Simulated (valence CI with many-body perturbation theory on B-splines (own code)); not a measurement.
# E1 line list for Cm81+

Calculated by relativistic CI+MBPT: five valence electrons over a frozen Dirac-Fock core [Ne], radial functions for each j: 11 s, 11 p, 10 d, 8 f, 5 g, 2 h, with the one-electron correlation potential Σ1, the two-electron term Σ2, the three-electron term Σ3, Breit, model QED; selected CI, second order for the rest, scaled by the run's own slope (own B-spline code, finite nucleus).

The last digits are not significant, and no measured levels were compared; by estimate large intervals hold to a few tenths of a per cent, small ones and those within an open d or f shell to about a per cent. Among the levels kept, up to 3400 cm⁻¹ of a level comes from second order outside the variational space, and about a tenth of that is noise between levels of different J, which matters for small intervals.

Lines 201 to 250 of 596 in falling wavelength, among levels below 3657.7 eV, chosen from the strongest by gf and those to the six lowest levels. Wavelengths and rates use the calculated energies. Electric multipoles are in the length gauge, E1 and E2 with the static RPA response of the core. Weak lines are less certain than strong ones. Lines between different terms over intervals too small for the method are left out, as are lines whose strength nearly cancels. The highest levels of a list are the least certain.

Levels are named by their leading jj configuration (3d3/2^4 stands for four electrons in 3d with j = 3/2), which in mixed levels can hold well under half, so a name can repeat and another be missing. Letters in brackets count levels of one name in rising energy.

```csv
λ vac (Å),Upper,Lower,A (s⁻¹),log gf,Branch %
19.33,(3s^2 3p3/2 3d3/2 3d5/2) J=9/2 [b],(3s^2 3p3/2^2 3d3/2) J=7/2,2.26e+12,0.10,6.2
19.27,(3s^2 3p3/2 3d3/2 3d5/2) J=5/2 [d],(3s^2 3p3/2^2 3d3/2) J=3/2 [a],2.17e+11,-1.14,0.5
19.20,(3s 3p1/2^2 3d3/2 3d5/2) J=5/2 [b],(3s 3p1/2^2 3p3/2 3d3/2) J=5/2 [a],3.17e+11,-0.98,25.1
18.94,(3s^2 3p1/2 3p3/2 3d5/2) J=1/2,(3s^2 3p1/2 3p3/2^2) J=3/2,1.67e+11,-1.75,9.1
18.43,(3s^2 3p1/2 3p3/2^2) J=5/2,(3s^2 3p1/2^2 3d5/2) J=5/2,3.72e+08,-3.94,3.1
12.88,(3s^2 3p1/2 3p3/2^2) J=5/2,(3s^2 3p1/2^2 3d3/2) J=3/2,7.31e+09,-2.96,61.1
9.821,(3s 3p1/2^2 3p3/2 3d3/2) J=7/2,(3s^2 3p1/2^2 3d5/2) J=5/2,7.85e+10,-2.04,49.6
9.655,(3s 3p1/2^2 3p3/2 3d3/2) J=3/2 [b],(3s^2 3p1/2^2 3d5/2) J=5/2,1.02e+10,-3.24,0.2
9.609,(3s^2 3p1/2 3d3/2^2) J=5/2,(3s^2 3p1/2^2 3d5/2) J=5/2,1.34e+10,-2.95,0.3
9.346,(3s 3p1/2^2 3p3/2 3d3/2) J=5/2 [b],(3s^2 3p1/2^2 3d5/2) J=5/2,5.13e+09,-3.39,0.0
8.915,(3s^2 3p1/2 3d3/2^2) J=3/2,(3s^2 3p1/2^2 3d5/2) J=5/2,1.44e+10,-3.16,0.0
8.386,(3s 3p1/2 3p3/2^2 3d5/2) J=7/2 [a],(3s^2 3p1/2 3p3/2 3d5/2) J=5/2 [b],1.85e+12,-0.81,28.0
8.263,(3s 3p1/2 3p3/2^2 3d5/2) J=7/2 [a],(3s^2 3p1/2 3p3/2 3d5/2) J=5/2 [a],7.51e+11,-1.21,11.3
8.248,(3s 3p1/2 3p3/2^2 3d5/2) J=9/2 [b],(3s^2 3p1/2 3p3/2 3d5/2) J=7/2 [b],2.31e+12,-0.63,42.9
8.241,(3s 3p1/2 3p3/2^2 3d3/2) J=5/2 [b],(3s^2 3p1/2 3p3/2 3d3/2) J=3/2 [c],2.47e+12,-0.82,9.0
8.200,(3s 3p1/2 3p3/2^3) J=3/2 [a],(3s^2 3p1/2 3p3/2^2) J=1/2,3.00e+11,-1.92,2.9
8.164,(3s 3p1/2 3p3/2^2 3d5/2) J=1/2 [b],(3s^2 3p1/2 3p3/2 3d5/2) J=3/2 [b],3.83e+12,-1.12,42.4
8.162,(3s 3p1/2 3p3/2^2 3d3/2) J=1/2 [a],(3s^2 3p1/2 3p3/2 3d3/2) J=1/2 [a],4.97e+12,-1.00,66.8
8.162,(3s 3p1/2 3p3/2^2 3d5/2) J=9/2 [a],(3s^2 3p1/2 3p3/2 3d5/2) J=7/2 [a],5.26e+12,-0.28,95.3
8.153,(3s 3p1/2 3p3/2^2 3d3/2) J=5/2 [a],(3s^2 3p1/2 3p3/2 3d3/2) J=3/2 [b],2.07e+12,-0.91,33.4
8.132,(3s 3p1/2 3p3/2^2 3d3/2) J=5/2 [c],(3s^2 3p1/2 3p3/2 3d3/2) J=3/2 [c],1.30e+12,-1.11,3.9
8.132,(3s 3p1/2 3p3/2^2 3d5/2) J=7/2 [a],(3s^2 3p1/2 3p3/2 3d5/2) J=7/2 [a],3.78e+12,-0.52,57.1
8.131,(3s 3p1/2 3p3/2^2 3d3/2) J=3/2 [d],(3s^2 3p1/2 3p3/2 3d3/2) J=1/2 [b],1.52e+12,-1.22,4.2
8.124,(3s 3p1/2 3p3/2^2 3d3/2) J=7/2 [b],(3s^2 3p1/2 3p3/2 3d3/2) J=5/2 [b],1.59e+12,-0.90,7.6
8.114,(3s 3p1/2 3p3/2^2 3d3/2) J=3/2 [a],(3s^2 3p1/2 3p3/2 3d3/2) J=3/2 [a],2.72e+12,-0.97,53.3
8.112,(3p1/2^2 3p3/2^2 3d3/2) J=7/2,(3s 3p1/2^2 3p3/2 3d3/2) J=5/2 [b],2.11e+12,-0.78,10.9
8.109,(3s 3p1/2 3p3/2^2 3d3/2) J=3/2 [e],(3s^2 3p1/2 3p3/2 3d3/2) J=1/2 [b],2.40e+12,-1.02,5.4
8.106,(3s 3p1/2 3p3/2^2 3d3/2) J=5/2 [a],(3s^2 3p1/2 3p3/2 3d3/2) J=5/2 [a],1.62e+12,-1.02,26.2
8.082,(3s 3p1/2 3p3/2^3) J=3/2 [a],(3s^2 3p1/2 3p3/2^2) J=5/2,2.91e+11,-1.94,2.8
8.072,(3s 3p1/2 3p3/2^2 3d5/2) J=11/2,(3s^2 3p1/2 3p3/2 3d5/2) J=9/2,4.28e+12,-0.30,98.7
8.071,(3s 3p1/2^2 3p3/2 3d3/2) J=5/2 [a],(3s^2 3p1/2^2 3d3/2) J=3/2,7.27e+10,-2.37,46.1
8.070,(3s 3p1/2 3p3/2^2 3d5/2) J=1/2 [a],(3s^2 3p1/2 3p3/2 3d5/2) J=3/2 [a],5.44e+12,-0.97,72.2
8.061,(3s 3p1/2 3p3/2^2 3d5/2) J=9/2 [b],(3s^2 3p1/2 3p3/2 3d5/2) J=9/2,3.00e+12,-0.53,55.9
8.061,(3s 3p1/2 3p3/2^2 3d5/2) J=7/2 [b],(3s^2 3p1/2 3p3/2 3d5/2) J=5/2 [b],1.98e+12,-0.81,23.6
8.059,(3s 3p1/2^2 3p3/2 3d3/2) J=3/2 [a],(3s^2 3p1/2^2 3d3/2) J=3/2,5.95e+11,-1.63,84.1
8.050,(3s 3p1/2^2 3p3/2 3d5/2) J=5/2,(3s^2 3p1/2^2 3d5/2) J=5/2,2.17e+12,-0.90,71.0
8.047,(3s 3p1/2^2 3p3/2^2) J=5/2,(3s^2 3p1/2^2 3p3/2) J=3/2,3.24e+12,-0.72,98.2
8.035,(3s 3p1/2^2 3p3/2 3d3/2) J=1/2 [a],(3s^2 3p1/2^2 3d3/2) J=3/2,7.96e+10,-2.81,48.0
8.033,(3s 3p1/2 3p3/2^2 3d3/2) J=5/2 [a],(3s^2 3p1/2 3p3/2 3d3/2) J=3/2 [a],2.26e+12,-0.88,36.4
8.028,(3s 3p1/2 3p3/2^2 3d5/2) J=9/2 [c],(3s^2 3p1/2 3p3/2 3d5/2) J=7/2 [b],4.90e+12,-0.32,38.4
8.021,(3s 3p1/2 3p3/2^2 3d3/2) J=7/2 [a],(3s^2 3p1/2 3p3/2 3d3/2) J=5/2 [a],7.19e+12,-0.26,75.8
8.006,(3s 3p1/2 3p3/2^2 3d5/2) J=3/2 [b],(3s^2 3p1/2 3p3/2 3d5/2) J=5/2 [b],2.83e+12,-0.96,27.0
8.006,(3s 3p1/2 3p3/2^2 3d3/2) J=9/2,(3s^2 3p1/2 3p3/2 3d3/2) J=7/2,7.78e+12,-0.13,98.1
8.005,(3s 3p1/2 3p3/2^2 3d3/2) J=7/2 [c],(3s^2 3p1/2 3p3/2 3d3/2) J=5/2 [b],8.84e+12,-0.17,22.2
8.004,(3s 3p1/2 3p3/2^3) J=3/2 [a],(3s^2 3p1/2 3p3/2^2) J=3/2,9.71e+12,-0.43,93.9
8.002,(3s 3p1/2^2 3p3/2 3d5/2) J=7/2 [a],(3s^2 3p1/2^2 3d5/2) J=5/2,3.83e+11,-1.53,22.8
7.999,(3s 3p1/2 3p3/2^2 3d5/2) J=5/2 [d],(3s^2 3p1/2 3p3/2 3d5/2) J=3/2 [b],1.86e+12,-0.97,22.4
7.996,(3s 3p1/2 3p3/2^2 3d3/2) J=5/2 [e],(3s^2 3p1/2 3p3/2 3d3/2) J=3/2 [c],3.95e+12,-0.64,9.1
7.996,(3s 3p1/2 3p3/2^2 3d5/2) J=7/2 [c],(3s^2 3p1/2 3p3/2 3d5/2) J=5/2 [b],4.98e+12,-0.42,35.6
7.992,(3s 3p1/2 3p3/2 3d3/2^2) J=7/2 [a],(3s^2 3p1/2 3d3/2^2) J=5/2,7.13e+11,-1.26,6.5
```

Cost: the calculation behind this took 2.4 min of wall time on one thread of Arm Neoverse V1. The host was shared, so the time is rough.
